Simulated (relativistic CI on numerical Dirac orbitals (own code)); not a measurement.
Calculated levels, Rn63+

These numbers are calculated, not measured: Dirac-Coulomb-Breit CI, orbitals from a KLI potential per configuration, QED by a radiative potential, unscaled Slater integrals (own radial code, finite nucleus).

Configuration list (outside the closed core [Ne]): 3s²3p⁶3d⁵, 3s²3p⁵3d⁶, 3s²3p⁴3d⁷, 3s3p⁶3d⁶, 3p⁶3d⁷, 3s3p⁵3d⁷, 3s²3p⁶3d⁴4s, 3s²3p⁶3d⁴4p, 3s²3p⁴3d⁶4s, 3s²3p⁵3d⁵4s, 3s²3p⁶3d⁴4f, 3s²3p⁶3d³4s², 3s3p⁶3d⁵4s. Levels of other configurations are missing.

The lowest level is 3s²3p⁶3d⁵ ²D5/2, with 27 % of that term; Hund's rules for 3s²3p⁶3d⁵ give ⁶S with J = 5/2, of which the calculation keeps J, while another term leads.

| No. | Configuration | Term | J | E (10³ cm⁻¹) | % | Landé g | Lifetime (s) | jj configuration (%) |
| --- | --- | --- | --- | --- | --- | --- | --- | --- |
| 1 | 3s²3p⁶3d⁵ | ²D | 5/2 | 0.0 | 27 | 1.231 |  | 3d5/2 (99) |
| 2 | 3s²3p⁶3d⁵ | ⁶S | 5/2 | 1046.6 | 30 | 1.313 | 2.95e-08 | 3d3/2^3 3d5/2^2 (98) |
| 3 | 3s²3p⁶3d⁵ | ⁴G | 7/2 | 1155.8 | 30 | 1.156 | 6.83e-08 | 3d3/2^3 3d5/2^2 (100) |
| 4 | 3s²3p⁶3d⁵ | ²H | 11/2 | 1163.8 | 47 | 1.085 |  | 3d3/2^3 3d5/2^2 (100) |
| 5 | 3s²3p⁶3d⁵ | ⁴D | 3/2 | 1178.4 | 37 | 1.113 | 3.14e-08 | 3d3/2^3 3d5/2^2 (99) |
| 6 | 3s²3p⁶3d⁵ | ²G | 9/2 | 1226.5 | 36 | 1.121 | 1.17e-04 | 3d3/2^3 3d5/2^2 (99) |
| 7 | 3s²3p⁶3d⁵ | ²D | 5/2 | 1268.6 | 40 | 1.117 | 2.99e-06 | 3d3/2^3 3d5/2^2 (98) |
| 8 | 3s²3p⁶3d⁵ | ²F | 7/2 | 1310.1 | 39 | 1.057 | 1.01e-06 | 3d3/2^3 3d5/2^2 (99) |
| 9 | 3s²3p⁶3d⁵ | ²S | 1/2 | 1319.3 | 36 | 1.727 | 1.56e-05 | 3d3/2^3 3d5/2^2 (97) |
| 10 | 3s²3p⁶3d⁵ | ²D | 3/2 | 1498.8 | 66 | 0.804 | 5.76e-07 | 3d3/2^3 3d5/2^2 (97) |
| 11 | 3s²3p⁶3d⁵ | ⁶S | 5/2 | 2189.0 | 39 | 1.325 | 1.56e-08 | 3d3/2^2 3d5/2^3 (98) |
| 12 | 3s²3p⁶3d⁵ | ⁴G | 11/2 | 2277.6 | 51 | 1.086 | 4.04e-08 | 3d3/2^2 3d5/2^3 (100) |
| 13 | 3s²3p⁶3d⁵ | ⁴D | 7/2 | 2279.0 | 52 | 1.203 | 2.71e-08 | 3d3/2^2 3d5/2^3 (100) |
| 14 | 3s²3p⁶3d⁵ | ⁴G | 9/2 | 2298.8 | 65 | 1.135 | 4.04e-08 | 3d3/2^2 3d5/2^3 (99) |
| 15 | 3s²3p⁶3d⁵ | ²I | 13/2 | 2323.4 | 100 | 1.060 | 2.14e-07 | 3d3/2^2 3d5/2^3 (100) |
| 16 | 3s²3p⁶3d⁵ | ⁴D | 1/2 | 2358.0 | 79 | 0.406 | 2.15e-08 | 3d3/2^2 3d5/2^3 (99) |
| 17 | 3s²3p⁶3d⁵ | ⁴P | 3/2 | 2365.0 | 54 | 1.150 | 1.70e-08 | 3d3/2^2 3d5/2^3 (99) |
| 18 | 3s²3p⁶3d⁵ | ²F | 5/2 | 2374.5 | 42 | 1.019 | 2.97e-08 | 3d3/2^2 3d5/2^3 (99) |
| 19 | 3s²3p⁶3d⁵ | ²H | 9/2 | 2423.0 | 53 | 1.090 | 2.73e-08 | 3d3/2^2 3d5/2^3 (100) |
| 20 | 3s²3p⁶3d⁵ | ²G | 7/2 | 2448.7 | 61 | 0.974 | 8.36e-08 | 3d3/2^2 3d5/2^3 (100) |
| 21 | 3s²3p⁶3d⁵ | ²D | 3/2 | 2471.8 | 82 | 0.856 | 6.48e-08 | 3d3/2^2 3d5/2^3 (97) |
| 22 | 3s²3p⁶3d⁵ | ⁴F | 5/2 | 2474.5 | 66 | 1.044 | 2.43e-08 | 3d3/2^2 3d5/2^3 (99) |
| 23 | 3s²3p⁶3d⁵ | ²G | 7/2 | 2536.7 | 49 | 1.020 | 5.13e-08 | 3d3/2^2 3d5/2^3 (99) |
| 24 | 3s²3p⁶3d⁵ | ⁴P | 1/2 | 2539.2 | 49 | 1.731 | 3.51e-08 | 3d3/2^2 3d5/2^3 (95) |
| 25 | 3s²3p⁶3d⁵ | ²G | 9/2 | 2627.1 | 81 | 1.099 | 9.21e-08 | 3d3/2^2 3d5/2^3 (99) |
| 26 | 3s²3p⁶3d⁵ | ²P | 3/2 | 2782.7 | 74 | 1.170 | 9.06e-08 | 3d3/2^2 3d5/2^3 (99) |
| 27 | 3s²3p⁶3d⁵ | ²D | 5/2 | 2827.1 | 82 | 1.167 | 5.97e-08 | 3d3/2^2 3d5/2^3 (98) |
| 28 | 3s²3p⁶3d⁵ | ⁴P | 5/2 | 3436.4 | 33 | 1.250 | 1.11e-08 | 3d3/2 3d5/2^4 (98) |
| 29 | 3s²3p⁶3d⁵ | ²F | 7/2 | 3529.4 | 28 | 1.169 | 1.59e-08 | 3d3/2 3d5/2^4 (100) |
| 30 | 3s²3p⁶3d⁵ | ²H | 11/2 | 3538.8 | 53 | 1.066 | 2.11e-08 | 3d3/2 3d5/2^4 (100) |
| 31 | 3s²3p⁶3d⁵ | ⁴D | 3/2 | 3560.3 | 32 | 1.009 | 1.29e-08 | 3d3/2 3d5/2^4 (99) |
| 32 | 3s²3p⁶3d⁵ | ²G | 9/2 | 3611.9 | 49 | 1.109 | 2.24e-08 | 3d3/2 3d5/2^4 (99) |
| 33 | 3s²3p⁶3d⁵ | ²D | 5/2 | 3659.0 | 55 | 1.103 | 2.10e-08 | 3d3/2 3d5/2^4 (98) |
| 34 | 3s²3p⁶3d⁵ | ²G | 7/2 | 3695.5 | 47 | 1.020 | 2.22e-08 | 3d3/2 3d5/2^4 (99) |
| 35 | 3s²3p⁶3d⁵ | ²P | 1/2 | 3758.6 | 40 | 1.408 | 2.20e-08 | 3d3/2 3d5/2^4 (97) |
| 36 | 3s²3p⁶3d⁵ | ²D | 3/2 | 3924.4 | 73 | 0.845 | 1.86e-08 | 3d3/2 3d5/2^4 (98) |
| 37 | 3s²3p⁵3d⁶ | ⁴G° | 11/2 | 4178.6 | 44 | 1.256 | 3.06e-11 | 3p3/2^3 3d5/2^2 (98) |
| 38 | 3s²3p⁵3d⁶ | ²D° | 5/2 | 4258.9 | 32 | 1.242 | 2.63e-11 | 3p3/2^3 3d5/2^2 (98) |
| 39 | 3s²3p⁵3d⁶ | ⁴F° | 9/2 | 4276.5 | 40 | 1.239 | 2.95e-11 | 3p3/2^3 3d5/2^2 (98) |
| 40 | 3s²3p⁵3d⁶ | ⁴D° | 7/2 | 4316.9 | 40 | 1.272 | 3.49e-12 | 3p3/2^3 3d5/2^2 (98) |
| 41 | 3s²3p⁵3d⁶ | ²P° | 1/2 | 4376.4 | 42 | 1.121 | 3.06e-11 | 3p3/2^3 3d5/2^2 (98) |
| 42 | 3s²3p⁵3d⁶ | ⁴D° | 7/2 | 4527.4 | 30 | 1.194 | 9.37e-13 | 3p3/2^3 3d5/2^2 (99) |
| 43 | 3s²3p⁵3d⁶ | ²P° | 3/2 | 4585.8 | 38 | 1.319 | 1.87e-11 | 3p3/2^3 3d5/2^2 (96) |
| 44 | 3s²3p⁵3d⁶ | ²D° | 5/2 | 4726.3 | 27 | 1.202 | 2.94e-13 | 3p3/2^3 3d5/2^2 (97) |
| 45 | 3s²3p⁵3d⁶ | ²P° | 3/2 | 4736.5 | 26 | 1.358 | 3.30e-13 | 3p3/2^3 3d5/2^2 (97) |

Energies count from the lowest computed level; ° marks odd parity; lifetimes are radiative, by E1, M1, E2, M2 decay to levels of this space only; some are left blank where a channel outside the calculation adds to the decay or the decay crosses a small, uncertain gap. Filled j subshells are mostly left out of the jj labels.

The mean weight of the leading LS term, summed over parents, in these 45 levels is 49 %, and that of the leading jj configuration (from the same eigenvectors) 98 %, so jj coupling describes them better and the LS labels are nominal.

At this charge energies of transitions that change n are usually good to better than 1 %, and those within a shell (Δn = 0) to a few per cent.

LS names give the leading component of a level, which can be under half, so a name can repeat, a term be missing and a line seem to break the LS rules.

Cost: the run behind this took 1.3 s of wall time on one thread (processor not recorded).
